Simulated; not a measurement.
Series CpRu(CO)2X: PBE0-D4/def2-SVP single points on relaxed structures, gas phase. Core potentials for Ru, no spin–orbit coupling. Binding counts from free atoms in the multiplicity of their measured ground term, without zero-point energy. Singlets are spin-restricted. Names give formal oxidation states. The structures are stationary points that may keep the symmetry of their start. Remarks come from the PBE and PBE0 runs and from stability tests at other levels; not every state was tested.

```json
{"species": "RuCp(CO)2(CN) (C8H5NO2Ru)", "atoms": "17", "state": "singlet", "geometry": "r2SCAN-D4/def2-SVP", "HOMO (eV)": "-7.26", "LUMO (eV)": "-1.40", "gap (eV)": "5.86", "binding per atom (eV)": "5.43", "point group (within 0.1 Å)": "–", "remarks": "–"}
{"species": "RuCp(CO)2(PH2) (C7H7O2PRu)", "atoms": "18", "state": "singlet", "geometry": "PBE-D4/def2-SVP", "HOMO (eV)": "-6.26", "LUMO (eV)": "-0.94", "gap (eV)": "5.32", "binding per atom (eV)": "4.94", "point group (within 0.1 Å)": "–", "remarks": "–"}
{"species": "RuCp(CO)2(vinyl) (C9H8O2Ru)", "atoms": "20", "state": "singlet", "geometry": "PBE0-D4/def2-SVP", "HOMO (eV)": "-6.48", "LUMO (eV)": "-0.70", "gap (eV)": "5.78", "binding per atom (eV)": "5.13", "point group (within 0.1 Å)": "–", "remarks": "–"}
{"species": "RuCp(CO)2Et (C9H10O2Ru)", "atoms": "22", "state": "singlet", "geometry": "PBE-D4/def2-SVP", "HOMO (eV)": "-6.58", "LUMO (eV)": "-0.75", "gap (eV)": "5.83", "binding per atom (eV)": "4.94", "point group (within 0.1 Å)": "–", "remarks": "–"}
{"species": "RuCp(CO)2(eta1-allyl) (C10H10O2Ru)", "atoms": "23", "state": "singlet", "geometry": "PBE-D4/def2-SVP", "HOMO (eV)": "-6.17", "LUMO (eV)": "-0.78", "gap (eV)": "5.39", "binding per atom (eV)": "5.02", "point group (within 0.1 Å)": "–", "remarks": "no other spin run, restricted SCF unstable in HF"}
```

The gap (eV) runs from 5.32 (RuCp(CO)2(PH2)) to 5.86 (RuCp(CO)2(CN)).

Timing: 15 of the runs behind this (inputs of 17 to 23 atoms) took 2.2 to 90 s of wall time each (median 18 s), on 2 to 4 threads of various AMD EPYC, Arm Neoverse and Intel Xeon processors, plus one NVIDIA H100 GPU for 6 of the runs. For example: PBE0-D4/def2-SVP single point (5 runs, 17 to 23 atoms), 2.2 to 9.5 s each on 2 to 4 threads, plus one NVIDIA H100 GPU for 2 of the runs; PBE0-D4/def2-SVP relaxation (20 atoms), 90 s on 4 threads. Each time covers all that its run computed. The hosts and some GPUs were shared, and the program was a development build.
